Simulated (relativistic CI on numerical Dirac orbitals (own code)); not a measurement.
Crystal-field levels of Es4+, 5f9

Calculated by Dirac-Coulomb-Breit CI, KLI orbitals optimised for each configuration, model QED, one configuration in a parametric crystal field, unscaled Slater integrals (own radial code).

Field parameters in Wybourne normalisation; cubic f-shell fields have B⁴₄ = √(5/14) B⁴₀ and B⁶₄ = −√(7/2) B⁶₀. The field is a parameter set, without covalency.

S and J are read from ⟨S²⟩ = S(S + 1) and ⟨J²⟩ = J(J + 1) of each level; they are not fictitious spins.

Oh, B40 = 7690, B60 = 1840 cm⁻¹, the lowest 10 levels:

| E (cm⁻¹) | Degeneracy | Irrep | S | J |
| --- | --- | --- | --- | --- |
| 0.0 | 2 | Γ6 | 2.25 | 7.48 |
| 160 | 4 | Γ8 | 2.25 | 7.48 |
| 637 | 2 | Γ7 | 2.27 | 7.47 |
| 1503 | 4 | Γ8 | 2.24 | 7.46 |
| 1745 | 4 | Γ8 | 2.25 | 7.44 |
| 9221 | 4 | Γ8 | 2.15 | 5.56 |
| 9306 | 2 | Γ7 | 2.32 | 6.15 |
| 9366 | 4 | Γ8 | 2.27 | 5.99 |
| 9595 | 2 | Γ6 | 2.15 | 5.53 |
| 9648 | 4 | Γ8 | 2.26 | 6.00 |

Principal g values of the ground doublet: 6.42, 6.42, 6.42.

Oh, B40 = -9630, B60 = -890 cm⁻¹, the lowest 10 levels:

```
E (cm⁻¹)  Degeneracy  Irrep     S     J
     0.0           4     Γ8  2.26  7.45
     482           4     Γ8  2.25  7.44
    1100           2     Γ7  2.25  7.46
    2315           4     Γ8  2.25  7.47
    2502           2     Γ6  2.25  7.48
    8295           2     Γ7  2.29  5.99
    8763           4     Γ8  2.27  6.00
    9807           2     Γ6  2.34  6.35
   10046           4     Γ8  2.02  5.12
   10278           4     Γ8  2.06  5.16
```

The next free-ion level lies 9057 cm⁻¹ above the lowest; the field splits the ground level into components whose J stays near 15/2 as long as their spread is small against that gap.

Levels of this model without a field, named by their leading LS term: 6H°_15/2 0, 6H°_13/2 9057, 6F°_11/2 9442, 4F°_9/2 9706, 6H°_11/2 14020, 6H°_9/2 15758, 6F°_7/2 17016, 6F°_3/2 17200 cm⁻¹.
